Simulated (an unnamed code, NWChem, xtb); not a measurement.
## Redistribution: C2H5Br + CBrCl2F → C2H5F + CBr2Cl2

Species: C2H5Br (bromoethane) `CCBr`, singlet; CBrCl2F `FC(Cl)(Cl)Br`, singlet; C2H5F `CCF`, singlet; CBr2Cl2 (dibromodichloromethane) `ClC(Cl)(Br)Br`, singlet. The partners trade Br for F; both sit on C, so the bond types are kept.

Shapes, held fixed at every level: PBE0-D4/def2-TZVP. Programs: unnamed code, NWChem 7.3.0, xtb 6.7.1. A level may come from different programs for different species; with the same settings they agree closely. The zero-point and thermal change to 298 K, harmonic and unscaled (PBE0-D4/def2-TZVP), is +0.1 kJ/mol.

**What was measured.** Tabulated heats of formation (Active Thermochemical Tables): C2H5Br -63.1; CBrCl2F -240.0; C2H5F -272.5; CBr2Cl2 +3.4 kJ/mol, which give ΔH(298 K) = +34.0 kJ/mol.

| level | kind | ΔH (kJ/mol) | computed − measured |
| --- | --- | --- | --- |
| GFN1-xTB | semi-empirical | +16.8 | -17.2 |
| PBE0/def2-SVP | global hybrid | +50.0 | +16.1 |
| BHLYP-D4/def2-TZVPP | global hybrid | +39.8 | +5.8 |
| PBE0-D4/def2-TZVPP | global hybrid | +43.1 | +9.1 |
| r2SCAN0-D4/def2-TZVPP | global hybrid | +47.7 | +13.7 |
| wB97X-V/def2-TZVPP | range-separated hybrid | +43.3 | +9.3 |
| MP2/def2-TZVPP | perturbation theory | +32.2 | -1.8 |
| CCSD/def2-TZVPP | coupled cluster or CI | +40.5 | +6.6 |
| CCSD(T)/def2-TZVPP | coupled cluster or CI | +39.2 | +5.2 |

Nearest: MP2/def2-TZVPP (-1.8); farthest: GFN1-xTB (-17.2). 6 of 9 levels lie within 10 kJ/mol. Relativity is left out for Br unless named. Correlated rows may include outer-core shells of Br, which these sets cover unevenly.

Cost: PBE0-D4/def2-TZVP vibrational analysis in the unnamed code (4 runs, 5 to 8 atoms), 30 to 65 s each on 2 to 4 threads. Each time covers all that its run computed. Some hosts were shared with other jobs. The unnamed code was a development build.
